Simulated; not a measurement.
Input (B3LYP-D3(BJ)/def2-TZVP):

Input:
```yaml
crystal:
  periodic: [false, false, false]
  atoms:
    - {symbol: C, position_ang: [2.30113124, -0.67248191, -0.54409755]}
    - {symbol: C, position_ang: [1.24316614, 0.40795028, -0.88053814]}
    - {symbol: C, position_ang: [0.31318285, 0.77660995, 0.22907681]}
    - {symbol: C, position_ang: [-0.93249085, 0.19919952, 0.47988244]}
    - {symbol: C, position_ang: [-1.77589449, 0.44169484, 1.55905621]}
    - {symbol: C, position_ang: [-1.45830311, -0.80354771, -0.53992950]}
    - {symbol: H, position_ang: [2.90714781, -0.35299621, 0.30895553]}
    - {symbol: H, position_ang: [2.97822005, -0.87595553, -1.39092307]}
    - {symbol: H, position_ang: [1.81176607, -1.60810127, -0.26039411]}
    - {symbol: H, position_ang: [0.69079812, 0.05366889, -1.76147532]}
    - {symbol: H, position_ang: [1.80140125, 1.29323566, -1.23055398]}
    - {symbol: H, position_ang: [0.70133519, 1.48172856, 0.96250031]}
    - {symbol: H, position_ang: [-2.74622066, -0.03373820, 1.63072658]}
    - {symbol: H, position_ang: [-1.50393061, 1.14034871, 2.34416856]}
    - {symbol: H, position_ang: [-2.46174645, -1.13652897, -0.26830292]}
    - {symbol: H, position_ang: [-0.81616325, -1.68861569, -0.61067873]}
    - {symbol: H, position_ang: [-1.50735838, -0.36959567, -1.54472432]}
basis:
  gaussian:
    orbitals: def2-TZVP
hamiltonian:
  xc: b3lyp
  dispersion: d3bj
total_charge: -1
phonons: {temperatures: {t_min: 298.15, t_max: 298.15, t_step: 100}}
```

Output:

```
WARN dft: RAYON_NUM_THREADS=12 ignored (pool sized by the plan → 12); use --threads N
Functional definition: B3LYP
integrals: 0.19 GiB planned
1564 factors; their error is unknown
0.36 GiB of the device are held for the grids
1.48 GiB of device memory are held for the factors and their scratch space
mean field: 1.49 GiB planned
mean field evaluation 1: about -6390.4102 eV, gradient 7.1e1 eV
mean field evaluation 2: about -6359.6520 eV, gradient 1.1e2 eV
mean field evaluation 4: about -6402.8983 eV, gradient 8.1e0 eV
mean field evaluation 8: about -6403.0776 eV, gradient 3.5e-1 eV
mean field evaluation 16: about -6403.0408 eV, gradient 1.8e-3 eV
mean field -6403.04079401 eV, -235.3074090428 hartree, gradient 2.8e-5 eV, S^2 0.000000; 0 other end points of the search recorded, 0 dependent functions left out
the calculation of the forces begins
reference -6403.04110923 eV, -235.3074206269 hartree; 24, 24 occupied and 228, 228 virtual orbitals, 1564 factors
these checks for a lower state are left out or cut short: stability, starts, cluster_reference, orbital_swaps, neighbouring_geometries, increment
integrals: 0.19 GiB planned
1564 factors; their error is unknown
0.36 GiB of the device are held for the grids
1.48 GiB of device memory are held for the factors and their scratch space
mean field: 1.49 GiB planned
mean field -6403.04072337 eV, -235.3074064470 hartree, gradient 2.8e-6 eV, S^2 0.000000; 0 other end points of the search recorded, 0 dependent functions left out
the calculation of the forces begins
reference -6403.04103856 eV, -235.3074180301 hartree; 24, 24 occupied and 228, 228 virtual orbitals, 1564 factors
these checks for a lower state are left out or cut short: stability, starts, cluster_reference, orbital_swaps, neighbouring_geometries, increment
integrals: 0.19 GiB planned
1564 factors; their error is unknown
0.36 GiB of the device are held for the grids
1.48 GiB of device memory are held for the factors and their scratch space
mean field: 1.49 GiB planned
mean field evaluation 32: about -6403.0400 eV, gradient 6.3e-1 eV
mean field -6403.04057744 eV, -235.3074010843 hartree, gradient 2.8e-6 eV, S^2 0.000000; 0 other end points of the search recorded, 0 dependent functions left out
the calculation of the forces begins
reference -6403.04089269 eV, -235.3074126695 hartree; 24, 24 occupied and 228, 228 virtual orbitals, 1564 factors
these checks for a lower state are left out or cut short: stability, starts, cluster_reference, orbital_swaps, neighbouring_geometries, increment
integrals: 0.19 GiB planned
1564 factors; their error is unknown
0.36 GiB of the device are held for the grids
1.48 GiB of device memory are held for the factors and their scratch space
mean field: 1.49 GiB planned
mean field -6403.04062569 eV, -235.3074028571 hartree, gradient 2.8e-6 eV, S^2 0.000000; 0 other end points of the search recorded, 0 dependent functions left out
the calculation of the forces begins
reference -6403.04094088 eV, -235.3074144402 hartree; 24, 24 occupied and 228, 228 virtual orbitals, 1564 factors
these checks for a lower state are left out or cut short: stability, starts, cluster_reference, orbital_swaps, neighbouring_geometries, increment
integrals: 0.19 GiB planned
1564 factors; their error is unknown
0.36 GiB of the device are held for the grids
1.48 GiB of device memory are held for the factors and their scratch space
mean field: 1.49 GiB planned
[...]
these checks for a lower state are left out or cut short: stability, starts, cluster_reference, orbital_swaps, neighbouring_geometries, increment
integrals: 0.19 GiB planned
1564 factors; their error is unknown
0.36 GiB of the device are held for the grids
1.48 GiB of device memory are held for the factors and their scratch space
mean field: 1.49 GiB planned
mean field evaluation 672: about -6403.0407 eV, gradient 2.1e-6 eV
mean field -6403.04068500 eV, -235.3074050368 hartree, gradient 2.8e-6 eV, S^2 0.000000; 0 other end points of the search recorded, 0 dependent functions left out
the calculation of the forces begins
reference -6403.04100022 eV, -235.3074166212 hartree; 24, 24 occupied and 228, 228 virtual orbitals, 1564 factors
these checks for a lower state are left out or cut short: stability, starts, cluster_reference, orbital_swaps, neighbouring_geometries, increment
integrals: 0.19 GiB planned
1564 factors; their error is unknown
0.36 GiB of the device are held for the grids
1.48 GiB of device memory are held for the factors and their scratch space
mean field: 1.49 GiB planned
mean field -6403.04076745 eV, -235.3074080668 hartree, gradient 2.8e-6 eV, S^2 0.000000; 0 other end points of the search recorded, 0 dependent functions left out
the calculation of the forces begins
reference -6403.04108266 eV, -235.3074196507 hartree; 24, 24 occupied and 228, 228 virtual orbitals, 1564 factors
these checks for a lower state are left out or cut short: stability, starts, cluster_reference, orbital_swaps, neighbouring_geometries, increment
integrals: 0.19 GiB planned
1564 factors; their error is unknown
0.36 GiB of the device are held for the grids
1.48 GiB of device memory are held for the factors and their scratch space
mean field: 1.49 GiB planned
mean field -6403.04076226 eV, -235.3074078762 hartree, gradient 2.8e-6 eV, S^2 0.000000; 0 other end points of the search recorded, 0 dependent functions left out
the calculation of the forces begins
reference -6403.04107750 eV, -235.3074194608 hartree; 24, 24 occupied and 228, 228 virtual orbitals, 1564 factors
these checks for a lower state are left out or cut short: stability, starts, cluster_reference, orbital_swaps, neighbouring_geometries, increment
integrals: 0.19 GiB planned
1564 factors; their error is unknown
0.36 GiB of the device are held for the grids
1.48 GiB of device memory are held for the factors and their scratch space
mean field: 1.49 GiB planned
mean field -6403.04079696 eV, -235.3074091515 hartree, gradient 2.8e-6 eV, S^2 0.000000; 0 other end points of the search recorded, 0 dependent functions left out
the calculation of the forces begins
reference -6403.04111217 eV, -235.3074207352 hartree; 24, 24 occupied and 228, 228 virtual orbitals, 1564 factors
these checks for a lower state are left out or cut short: stability, starts, cluster_reference, orbital_swaps, neighbouring_geometries, increment
integrals: 0.19 GiB planned
1564 factors; their error is unknown
0.36 GiB of the device are held for the grids
1.48 GiB of device memory are held for the factors and their scratch space
mean field: 1.49 GiB planned
mean field -6403.04074894 eV, -235.3074073866 hartree, gradient 2.8e-6 eV, S^2 0.000000; 0 other end points of the search recorded, 0 dependent functions left out
the calculation of the forces begins
reference -6403.04106413 eV, -235.3074189698 hartree; 24, 24 occupied and 228, 228 virtual orbitals, 1564 factors
these checks for a lower state are left out or cut short: stability, starts, cluster_reference, orbital_swaps, neighbouring_geometries, increment
integrals: 0.19 GiB planned
1564 factors; their error is unknown
0.36 GiB of the device are held for the grids
1.48 GiB of device memory are held for the factors and their scratch space
mean field: 1.49 GiB planned
mean field evaluation 704: about -6403.0402 eV, gradient 6.3e-1 eV
mean field -6403.04081073 eV, -235.3074096574 hartree, gradient 2.8e-6 eV, S^2 0.000000; 0 other end points of the search recorded, 0 dependent functions left out
the calculation of the forces begins
reference -6403.04112598 eV, -235.3074212425 hartree; 24, 24 occupied and 228, 228 virtual orbitals, 1564 factors
these checks for a lower state are left out or cut short: stability, starts, cluster_reference, orbital_swaps, neighbouring_geometries, increment
integrals: 0.19 GiB planned
1564 factors; their error is unknown
0.36 GiB of the device are held for the grids
1.48 GiB of device memory are held for the factors and their scratch space
mean field: 1.49 GiB planned
mean field -6403.04075278 eV, -235.3074075276 hartree, gradient 2.8e-6 eV, S^2 0.000000; 0 other end points of the search recorded, 0 dependent functions left out
the calculation of the forces begins
reference -6403.04106800 eV, -235.3074191119 hartree; 24, 24 occupied and 228, 228 virtual orbitals, 1564 factors
these checks for a lower state are left out or cut short: stability, starts, cluster_reference, orbital_swaps, neighbouring_geometries, increment
integrals: 0.19 GiB planned
1564 factors; their error is unknown
0.36 GiB of the device are held for the grids
1.48 GiB of device memory are held for the factors and their scratch space
mean field: 1.49 GiB planned
mean field -6403.04077839 eV, -235.3074084688 hartree, gradient 2.8e-6 eV, S^2 0.000000; 0 other end points of the search recorded, 0 dependent functions left out
the calculation of the forces begins
reference -6403.04109361 eV, -235.3074200529 hartree; 24, 24 occupied and 228, 228 virtual orbitals, 1564 factors
these checks for a lower state are left out or cut short: stability, starts, cluster_reference, orbital_swaps, neighbouring_geometries, increment
integrals: 0.19 GiB planned
1564 factors; their error is unknown
0.36 GiB of the device are held for the grids
1.48 GiB of device memory are held for the factors and their scratch space
mean field: 1.49 GiB planned
mean field -6403.04067722 eV, -235.3074047508 hartree, gradient 2.8e-6 eV, S^2 0.000000; 0 other end points of the search recorded, 0 dependent functions left out
the calculation of the forces begins
reference -6403.04099241 eV, -235.3074163339 hartree; 24, 24 occupied and 228, 228 virtual orbitals, 1564 factors
these checks for a lower state are left out or cut short: stability, starts, cluster_reference, orbital_swaps, neighbouring_geometries, increment
integrals: 0.19 GiB planned
1564 factors; their error is unknown
0.36 GiB of the device are held for the grids
1.48 GiB of device memory are held for the factors and their scratch space
mean field: 1.49 GiB planned
mean field evaluation 736: about -6403.0407 eV, gradient 2.8e-6 eV
mean field -6403.04074319 eV, -235.3074071752 hartree, gradient 2.8e-6 eV, S^2 0.000000; 0 other end points of the search recorded, 0 dependent functions left out
the calculation of the forces begins
reference -6403.04105844 eV, -235.3074187604 hartree; 24, 24 occupied and 228, 228 virtual orbitals, 1564 factors
Total energy: -6403.65558675 eV, -235.3300022595 hartree
Atom 0 at     2.301131    -0.672482    -0.544098 Å, force     0.000061    -0.000882     0.000333 eV/Å
Atom 1 at     1.243166     0.407950    -0.880538 Å, force    -0.000468     0.000794    -0.000704 eV/Å
Atom 2 at     0.313183     0.776610     0.229077 Å, force     0.000179    -0.000390     0.000517 eV/Å
Atom 3 at    -0.932491     0.199200     0.479882 Å, force    -0.000225    -0.000162    -0.000827 eV/Å
Atom 4 at    -1.775894     0.441695     1.559056 Å, force    -0.001438     0.001203     0.001341 eV/Å
Atom 5 at    -1.458303    -0.803548    -0.539929 Å, force     0.000933    -0.000416    -0.000026 eV/Å
Atom 6 at     2.907148    -0.352996     0.308956 Å, force     0.000324     0.000031    -0.000007 eV/Å
Atom 7 at     2.978220    -0.875956    -1.390923 Å, force    -0.000104     0.000243     0.000031 eV/Å
Atom 8 at     1.811766    -1.608101    -0.260394 Å, force     0.000019    -0.000311     0.000347 eV/Å
Atom 9 at     0.690798     0.053669    -1.761475 Å, force    -0.000190    -0.000136    -0.000306 eV/Å
Atom 10 at     1.801401     1.293236    -1.230554 Å, force     0.000031     0.000364    -0.000087 eV/Å
Atom 11 at     0.701335     1.481729     0.962500 Å, force     0.000162    -0.000193     0.000257 eV/Å
Atom 12 at    -2.746221    -0.033738     1.630727 Å, force     0.000179    -0.000034    -0.000360 eV/Å
Atom 13 at    -1.503931     1.140349     2.344169 Å, force     0.000378     0.000109     0.000127 eV/Å
Atom 14 at    -2.461746    -1.136529    -0.268303 Å, force     0.000298    -0.000150     0.000324 eV/Å
Atom 15 at    -0.816163    -1.688616    -0.610679 Å, force     0.000340    -0.000231    -0.000797 eV/Å
Atom 16 at    -1.507358    -0.369596    -1.544724 Å, force    -0.000480     0.000161    -0.000164 eV/Å
Dipole moment:     0.427457    -0.341086    -0.571786 e Å
Vibrations: 67.39 72.85 129.38 222.40 306.97 326.22 383.43 450.31 492.43 524.24 525.44 660.38 745.82 820.32 866.61 960.68 998.54 1037.97 1051.92 1069.81 1145.57 1278.83 1312.76 1337.27 1341.06 1368.17 1380.32 1458.05 1472.34 1473.83 1478.75 1489.35 1492.61 1563.51 2890.95 2920.23 2969.27 2993.54 3024.62 3031.78 3065.75 3071.74 3081.84 3106.00 3178.26 cm⁻¹, zero-point energy 4.007142 eV
```
